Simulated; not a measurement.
`N=C[SeH]` + `CC(F)F` → `CC(F)(F)[SeH]` + `C=N`  (formal exchange of groups at the Se–C bond)

Program: an electronic-structure code. Geometries: PBE0-D4/def2-TZVP. ΔE: electronic, gas phase. CCSD(T)/CBS is the MP2 limit (def2-TZVPP, def2-QZVPP) plus CCSD(T) − MP2 in def2-TZVPP, frozen cores. This one scheme is used for every species. DFT in def2-TZVPP. For Se outer-core shells are correlated without core-valence functions, which leaves a few kJ/mol of doubt a bond. Scalar relativity is left out up to krypton. One conformer a species, not always the lowest.

`N=C[SeH]`:

Cartesian coordinates in Å:
```
N 0.969 -0.483 0.927
C 0.108 0.045 0.179
Se -0.503 -0.892 -1.360
H 1.204 0.125 1.709
H -0.355 1.027 0.316
H -1.423 0.176 -1.771
```

`CC(F)F`:

Z-matrix (Å, degrees):
```
C
C 1 1.497
H 1 1.091 2 109.4
H 1 1.091 2 109.9 3 -120.0
H 1 1.090 2 109.9 3 120.0
F 2 1.361 1 110.3 3 58.9
F 2 1.361 1 110.3 3 -59.0
H 2 1.095 1 114.0 3 180.0
```

`CC(F)(F)[SeH]`:

Z-matrix (Å, degrees):
```
C
C 1 1.500
H 1 1.088 2 109.9
H 1 1.089 2 110.1 3 -120.4
H 1 1.093 2 108.5 3 120.1
F 2 1.356 1 110.2 3 -60.0
F 2 1.353 1 109.8 3 -177.2
Se 2 1.977 1 115.0 3 58.4
H 8 1.468 2 93.0 1 59.7
```

`C=N`:

Cartesian coordinates in Å:
```
C 0.037 -0.214 -0.324
N -0.516 0.072 0.772
H 0.890 0.323 -0.755
H -0.347 -1.056 -0.903
H -0.063 0.876 1.210
```

```json
{"level": "PBE-D4", "ΔE (kcal/mol)": "8.5", "difference from CCSD(T)/CBS": "1.9"}
{"level": "revPBE-D4", "ΔE (kcal/mol)": "8.2", "difference from CCSD(T)/CBS": "1.6"}
{"level": "ωB97X-V", "ΔE (kcal/mol)": "7.0", "difference from CCSD(T)/CBS": "0.4"}
{"level": "revPBE", "ΔE (kcal/mol)": "9.4", "difference from CCSD(T)/CBS": "2.8"}
{"level": "CAM-B3LYP", "ΔE (kcal/mol)": "8.2", "difference from CCSD(T)/CBS": "1.6"}
{"level": "CCSD(T)/def2-SVP", "ΔE (kcal/mol)": "6.6", "difference from CCSD(T)/CBS": "0.0"}
{"level": "CCSD/def2-TZVPP", "ΔE (kcal/mol)": "7.2", "difference from CCSD(T)/CBS": "0.6"}
{"level": "CCSD(T)/def2-TZVPP", "ΔE (kcal/mol)": "7.0", "difference from CCSD(T)/CBS": "0.4"}
{"level": "HF/CBS(def2)", "ΔE (kcal/mol)": "8.9", "difference from CCSD(T)/CBS": "2.3"}
{"level": "CCSD/CBS(def2)", "ΔE (kcal/mol)": "6.8", "difference from CCSD(T)/CBS": "0.2"}
{"level": "CCSD(T)/CBS", "ΔE (kcal/mol)": "6.6", "difference from CCSD(T)/CBS": "0"}
```

What do rigid-rotor, harmonic-oscillator terms from PBE0-D4/def2-TZVP frequencies (298.15 K, 1 bar) make of the CCSD(T)/CBS value? (An estimate is asked.)

Computed: ΔZPE = -1.2 kcal/mol, ΔH = +5.9 kcal/mol, ΔS = -3 J/(mol·K), ΔG = +6.1 kcal/mol.

Largest T1 diagnostic among the species: 0.012.

Leaving LDA and LC-ωPBE aside and taking each functional with its dispersion term where it has one, the values, not all of them listed here, spread over 1.9 kcal/mol, from ωB97M-V to PBE-D4. In def2-TZVPP, CCSD(T) changes the Hartree–Fock value by −1.8 kcal/mol (the triples alone add −0.2 kcal/mol) and MP2 changes it by −0.9 kcal/mol. The D4 term adds −0.9 kcal/mol with B3LYP and −0.5 kcal/mol with PBE0; it sums over pairs of atoms, weighted by their polarisabilities, and B3LYP, whose exchange is more repulsive, gets the larger term.

B3LYP here is the variant with VWN-RPA as its local correlation; programs differ in this.

CCSD(T)/CBS has its own doubt, a few kJ/mol and more with outer-core shells, so smaller differences from it don't rank the levels.

Wall-clock times of runs on species here (5 to 9 atoms): revPBE-D4/def2-TZVPP single point (4 runs), 1.1 to 1.9 s each on 2 to 4 threads; LC-wPBE/def2-TZVPP single point (2 runs), 1.4 to 1.6 s each on 2 to 4 threads; wB97X-V/def2-TZVPP single point (4 runs), 3 to 7 s each on 2 to 4 threads; wB97M-V/def2-TZVPP single point (4 runs), 3.5 to 9 s each on 2 to 4 threads; CCSD(T)/def2-QZVPP single point, 21 s on 2 threads; PBE0-D4/def2-TZVP vibrational analysis (4 runs), 11 to 87 s each on 2 to 4 threads. They ran on Arm Neoverse V2 or Intel Xeon Platinum 8581C (where recorded). Some hosts were shared, and the program was a development build.
